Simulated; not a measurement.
Results of a calculation; reference values are marked as such.
Species: Ds I. Configuration: [Rn] 5f14 6d8.75 7s1.25 (fractional occupations, a model configuration).

Code: a radial shooting solver on a logarithmic mesh with Libxc functionals. Model: non-relativistic Kohn-Sham, PBE, spin-polarised, spherical densities, point nucleus; open shells are filled with parallel spins first (spin-orbit coupling, left out, can overturn this in heavy ions); relativity is left out, which matters for an element this heavy.

Energy parts (Ry):
total: -78460.6405
kinetic: 78447.5260
electron-nucleus: -186046.2469
Hartree: 30305.2437
exchange-correlation: -1167.1633

Orbitals (lengths in bohr, moments of r in powers of bohr; r(90%) holds 90 % of the orbital's charge):
orbital  occ.  eigenvalue (Ry)  r(90%)
1s up       1        -10700.61  0.0244
1s down     1        -10700.61  0.0244
2s up       1        -1924.600  0.0873
2s down     1        -1924.596  0.0873
2p up       3        -1873.054  0.0773
2p down     3        -1873.052  0.0773
3s up       1        -514.9031   0.204
3s down     1        -514.9015   0.204
3p up       3        -488.6675   0.196
3p down     3        -488.6660   0.196
3d up       5        -439.6162   0.175
3d down     5        -439.6139   0.175
4s up       1        -143.2613   0.411
4s down     1        -143.2590   0.411
4p up       3        -130.3889   0.411
4p down     3        -130.3865   0.411
4d up       5        -106.1917   0.408
4d down     5        -106.1888   0.408
4f up       7        -72.10813   0.389
4f down     7        -72.10530   0.389
5s up       1        -34.02576   0.799
5s down     1        -34.02048   0.799
5p up       3        -28.44726   0.825
5p down     3        -28.44199   0.825
5d up       5        -18.33348   0.890
5d down     5        -18.32776   0.890
5f up       7         -5.51380    1.08
5f down     7         -5.50443    1.08
6s up       1         -5.07325    1.72
6s down     1         -5.03213    1.72
6p up       3         -3.30239    1.91
6p down     3         -3.25554    1.90
6d up       5         -0.64281    2.81
6d down  3.75         -0.58408    2.81
7s up       1         -0.31337    5.43
7s down  0.25         -0.26269    5.61
7p up       0         -0.09014    8.17

The highest occupied level is 7s down at -3.574 eV. The electron density at the nucleus is 9.664e+05 e/bohr^3. The spin density at the nucleus is 11.36 e/bohr^3 (1s 0.01, 2s -0.03, 3s -0.05, 4s 0.00, 5s 0.13, 6s -1.14, 7s 12.44). Spin moment in Bohr magnetons: 2. The density falls to 0.001 e/bohr^3 at r = 4.68 bohr. Virial ratio -V/T = 2.00017. Summed over all electrons, <r^2> = 87.58 bohr^2, which gives a Langevin (diamagnetic) susceptibility term of -69.4 x 10^-6 cm^3/mol.

Cost: the run behind this took 0.34 s (wall time) on one thread (processor not recorded).
